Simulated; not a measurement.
`C=C[Si](O)(O)[SiH3]` + `[SiH3]OCS` → `O[Si](O)([SiH3])O[SiH3]` + `C=CCS`  (formal exchange of groups at the Si–C bond)

Isolated molecules relaxed with PBE0-D4/def2-TZVP; ΔE leaves out vibrations. CBS: MP2 limit from def2 TZ/QZ plus the TZ coupled-cluster correction, frozen cores. DFT in def2-TZVPP. B3LYP here is the variant with VWN-RPA as its local correlation; programs differ in this. One conformer a species, not always the lowest.

`C=C[Si](O)(O)[SiH3]`:

Cartesian coordinates in Å:
```
C 1.452 -1.220 1.560
C 0.618 -1.268 0.524
Si 0.174 0.214 -0.494
O 1.170 1.405 0.065
O 0.383 -0.080 -2.103
Si -2.083 0.829 -0.325
H 1.926 -0.290 1.858
H 1.696 -2.101 2.149
H 0.163 -2.225 0.269
H 1.041 2.287 -0.287
H 1.220 -0.468 -2.368
H -2.358 2.050 -1.136
H -2.975 -0.262 -0.803
H -2.427 1.130 1.092
```

`[SiH3]OCS`:

```xyz
10

Si   -0.863    0.592   -1.283
O    -0.582   -0.138    0.169
C     0.665   -0.096    0.804
S     0.657   -0.976    2.372
H    -2.272    0.300   -1.626
H     0.053    0.050   -2.325
H    -0.638    2.060   -1.185
H     0.946    0.931    1.065
H     1.447   -0.513    0.161
H     0.587   -2.211    1.849
```

`O[Si](O)([SiH3])O[SiH3]`:

```xyz
14

O     0.266    2.381   -0.306
Si    0.468    0.798    0.071
O     1.572    0.721    1.272
Si    1.296   -0.492   -1.692
O    -0.996    0.231    0.530
Si   -1.807   -1.055    1.142
H    -0.589    2.640   -0.651
H     1.572    1.428    1.921
H     0.329   -0.462   -2.824
H     1.471   -1.907   -1.267
H     2.602    0.035   -2.168
H    -1.361   -2.308    0.480
H    -1.571   -1.162    2.604
H    -3.253   -0.847    0.887
```

`C=CCS`:

```xyz
10

C     1.388    0.657    0.676
C     0.614   -0.113   -0.075
C    -0.802    0.192   -0.411
S    -1.983   -1.019    0.267
H     1.018    1.584    1.105
H     2.415    0.389    0.893
H     1.013   -1.039   -0.484
H    -1.105    1.149    0.019
H    -0.956    0.253   -1.491
H    -1.603   -2.054   -0.499
```

| level | ΔE (kJ/mol) |
| --- | --- |
| PBE-D4 | -168.9 |
| ωB97X-V | -179.8 |
| B2PLYP | -184.7 |
| B3LYP | -180.4 |
| SCS-MP2/def2-TZVPP | -189.4 |
| CCSD/def2-TZVPP | -188.2 |
| CCSD(T)/def2-TZVPP | -185.2 |
| MP2/def2-QZVPP | -193.3 |

Problem. What does CCSD(T)/CBS give? (An estimate is asked.)

Solution. Computed: -188.0 kJ/mol. The listed levels differ from it by 19.1, 8.2, 3.3, 7.6, -1.4, -0.2, 2.8, -5.3 kJ/mol.

Largest T1 diagnostic among the species: 0.013.

From PBE to PBE0 (25 % exact exchange), in def2-TZVPP and without D4, ΔE moves by −9.3 kJ/mol. In def2-TZVPP, CCSD(T) changes the Hartree–Fock value by +11.9 kJ/mol (the triples alone add +2.9 kJ/mol) and MP2 changes it by +6.1 kJ/mol.

CCSD(T)/CBS has its own doubt, a few kJ/mol and more with outer-core shells, so smaller differences from it don't rank the levels.

Wall-clock times of runs on species here (10 to 14 atoms): PBE0-D4/def2-TZVPP single point (4 runs), 1.9 to 2.6 s each on 2 threads, plus one NVIDIA H100 GPU for 2 of the runs; PBE-D4/def2-TZVPP single point (4 runs), 1.9 to 2.7 s each on 2 threads, plus one NVIDIA H100 GPU for 2 of the runs; wB97X-V/def2-TZVPP single point (4 runs), 2.8 to 6 s each on 2 threads, plus one NVIDIA H100 GPU for 2 of the runs; CCSD(T)/def2-TZVPP single point (4 runs), 4.3 to 63 s each on 2 threads, plus one NVIDIA H100 GPU for 2 of the runs; PBE0-D4/def2-TZVP relaxation (4 runs), 16 to 66 s each on 2 threads, plus one NVIDIA H100 GPU for 2 of the runs; PBE0-D4/def2-TZVP vibrational analysis (2 runs), 87 to 97 s each on 2 threads. They ran on AMD EPYC 7R13 or Intel Xeon Platinum 8581C (where recorded). Some hosts and some GPUs were shared, and the program was a development build.
